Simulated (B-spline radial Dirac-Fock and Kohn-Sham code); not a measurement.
## Db⁹²⁺: scattering cross sections and density moments

System: Db⁹²⁺, configuration [Ne] 3s2 3p1 (predicted ground configuration).

The computed values come from a radial finite-basis atomic code: Dirac-Fock orbitals of the configuration average with a finite nucleus.

| Property | Result |
| --- | --- |
| Sum of ⟨r⟩ | 0.7121 bohr |
| Sum of ⟨r²⟩ | 0.06414 bohr² |
| Sum of ⟨1/r⟩ | 640.32 per bohr |
| Langevin diamagnetic susceptibility | -0.0508 × 10⁻⁶ cm³/mol |
| Lamb shielding (α²/3)Σ⟨1/r⟩ | 11370 ppm |

Coherent scattering is the Thomson cross section weighted by f₀², without anomalous dispersion; incoherent scattering is Klein-Nishina weighted by S. The Lamb formula is the non-relativistic shielding expression. Electron correlation is left out. A dash stands where the photon energy is too low for the impulse approximation behind that column.

| hν (keV) | coherent (b) | incoherent (b) | incoherent per electron (b) |
| --- | --- | --- | --- |
| 1 | 112.4 | – | – |
| 5 | 111.8 | – | – |
| 8.0478 | 110.7 | – | – |
| 10 | 109.8 | – | – |
| 17.4793 | 104.9 | – | – |
| 50 | 72.50 | – | – |
| 100 | 39.66 | 2.663 | 0.205 |
| 200 | 15.88 | 3.340 | 0.257 |
